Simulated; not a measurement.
The numbers below are computed, except where a source is named.
Species: neutral moscovium. Configuration: [Rn] 5f14 6d9.5 7s2 7p3.5 (fractional occupations, a model configuration).

Code: a radial shooting solver on a logarithmic mesh with Libxc functionals. Model: scalar-relativistic Kohn-Sham, PBEsol, spin-polarised, spherical densities, point nucleus; open shells are filled with parallel spins first (spin-orbit coupling, left out, can overturn this in heavy ions).

Energy parts (eV):
| part | energy |
|---|---|
| total | -1378145.83 |
| kinetic | 1924077.21 |
| electron-nucleus | -3766090.73 |
| Hartree | 483208.65 |
| exchange-correlation | -19340.97 |

Orbitals (lengths in bohr, moments of r in powers of bohr; <r^-3> diverges for s and p1/2; r(max) is where P^2 peaks):
| orbital | occ. | eigenvalue (eV) | r(max) | <r> | <r^-3> |
|---|---|---|---|---|---|
| 1s up | 1 | -209133.8 | 0.004772 | 0.009178 | - |
| 1s down | 1 | -209133.8 | 0.004772 | 0.009178 | - |
| 2s up | 1 | -43211.72 | 0.03210 | 0.03871 | - |
| 2s down | 1 | -43211.69 | 0.03210 | 0.03871 | - |
| 2p up | 3 | -31405.21 | 0.03071 | 0.04014 | 132900 |
| 2p down | 3 | -31405.17 | 0.03071 | 0.04014 | 132900 |
| 3s up | 1 | -11652.74 | 0.09384 | 0.1018 | - |
| 3s down | 1 | -11652.72 | 0.09384 | 0.1018 | - |
| 3p up | 3 | -8524.969 | 0.1042 | 0.1132 | 35410 |
| 3p down | 3 | -8524.944 | 0.1042 | 0.1132 | 35410 |
| 3d up | 5 | -6810.390 | 0.08666 | 0.1048 | 2961 |
| 3d down | 5 | -6810.360 | 0.08666 | 0.1048 | 2961 |
| 4s up | 1 | -3380.378 | 0.2086 | 0.2172 | - |
| 4s down | 1 | -3380.340 | 0.2086 | 0.2172 | - |
| 4p up | 3 | -2373.638 | 0.2377 | 0.2480 | 10410 |
| 4p down | 3 | -2373.601 | 0.2377 | 0.2480 | 10410 |
| 4d up | 5 | -1722.370 | 0.2408 | 0.2563 | 823.3 |
| 4d down | 5 | -1722.330 | 0.2408 | 0.2563 | 823.3 |
| 4f up | 7 | -1131.446 | 0.2023 | 0.2426 | 193.3 |
| 4f down | 7 | -1131.408 | 0.2023 | 0.2426 | 193.3 |
| 5s up | 1 | -907.8330 | 0.4145 | 0.4266 | - |
| 5s down | 1 | -907.7550 | 0.4145 | 0.4266 | - |
| 5p up | 3 | -571.2283 | 0.4819 | 0.5006 | 3041 |
| 5p down | 3 | -571.1565 | 0.4820 | 0.5005 | 3040 |
| 5d up | 5 | -331.4254 | 0.5292 | 0.5625 | 214.5 |
| 5d down | 5 | -331.3455 | 0.5292 | 0.5625 | 214.5 |
| 6s up | 1 | -181.6968 | 0.8115 | 0.8554 | - |
| 6s down | 1 | -181.4713 | 0.8113 | 0.8551 | - |
| 5f up | 7 | -113.8447 | 0.5771 | 0.6560 | 38.16 |
| 5f down | 7 | -113.7262 | 0.5771 | 0.6558 | 38.18 |
| 6p up | 3 | -87.8636 | 0.9938 | 1.076 | 657.0 |
| 6p down | 3 | -87.5279 | 0.9935 | 1.075 | 658.4 |
| 6d up | 5 | -23.4610 | 1.250 | 1.462 | 30.17 |
| 6d down | 4.5 | -22.8716 | 1.248 | 1.451 | 30.64 |
| 7s up | 1 | -20.3911 | 1.785 | 2.021 | - |
| 7s down | 1 | -19.3023 | 1.772 | 1.999 | - |
| 7p up | 3 | -5.2475 | 2.603 | 3.136 | 57.86 |
| 7p down | 0.5 | -3.7704 | 2.584 | 3.220 | 56.97 |

The highest occupied level is 7p down at -3.770 eV. Summed over all electrons, <r^2> = 96.30 bohr^2, which gives a Langevin (diamagnetic) susceptibility term of -76.3 x 10^-6 cm^3/mol. Spin moment in Bohr magnetons: 3. The density falls to 0.001 e/bohr^3 at r = 4.91 bohr.

Cost: the run behind this needed 0.48 s on one thread (processor not recorded).
